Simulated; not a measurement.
Tc35+, configuration 1s1 2s2 2p4 3p1 (not the ground configuration). All-electron calculation, scalar-relativistic Kohn-Sham, SCAN, spin-unpolarised, spherical densities, finite nucleus; meta-GGA in the generalised Kohn-Sham scheme; Fermi nuclear charge, rms radius 4.4112 fm. Program: a radial shooting solver on a logarithmic mesh with Libxc functionals.

Local quantities along the radius. ELF = 1/(1 + alpha^2) is the electron localisation function; alpha = (tau - tau_W)/tau_unif compares the Pauli kinetic energy density with that of the uniform gas. tau is taken from the large components.

```
   r/bohr * ELF (the largest magnitude, 0.998, reaches the edge; | marks zero)
 0.001611 |                                                      *
 0.001802 |                                                      *
 0.001999 |                                                      *
 0.002236 |                                                      *
 0.002481 |                                                      *
 0.002775 |                                                      *
 0.003079 |                                                      *
 0.003444 |                                                      *
 0.003821 |                                                      *
 0.004274 |                                                      *
 0.004743 |                                                      *
 0.005305 |                                                      *
 0.005886 |                                                      *
 0.006584 |                                                      *
 0.007306 |                                                      *
 0.008171 |                                                      *
 0.009067 |                                                      *
  0.01014 |                                                     *
  0.01125 |                                                     *
  0.01259 |                                                     *
  0.01397 |                                                     *
  0.01562 |                                                    *
  0.01733 |                                                   *
  0.01939 |                                                 *
  0.02151 |                                              *
  0.02406 |                                         *
   0.0267 |                                   *
  0.02986 |                           *
  0.03314 |                   *
  0.03706 |             *
  0.04113 |         *
    0.046 |        *
  0.05104 |        *
  0.05709 |          *
  0.06335 |              *
  0.07085 |                    *
  0.07862 |                            *
  0.08794 |                                   *
  0.09758 |                                        *
   0.1091 |                                           *
   0.1211 |                                            *
   0.1355 |                                            *
   0.1503 |                                           *
   0.1681 |                                      *
   0.1865 |                            *
   0.2086 |               *
   0.2315 |       *
    0.259 |   *
   0.2873 |   *
   0.3214 |    *
   0.3566 |      *
   0.3989 |        *
   0.4426 |       *
    0.495 |    *
   0.5493 |  *
   0.6144 |*
   0.6817 *
   0.7625 *
   0.8461 *
   0.9464 *
     1.05 *
```

On this mesh the ELF has minima near r = 0.046, 0.29 bohr, which separate the shells, and maxima near 0.14 (0.83), 0.40 (0.16).

Timing: the run behind this took 0.05 s (wall time) on one thread (processor not recorded).
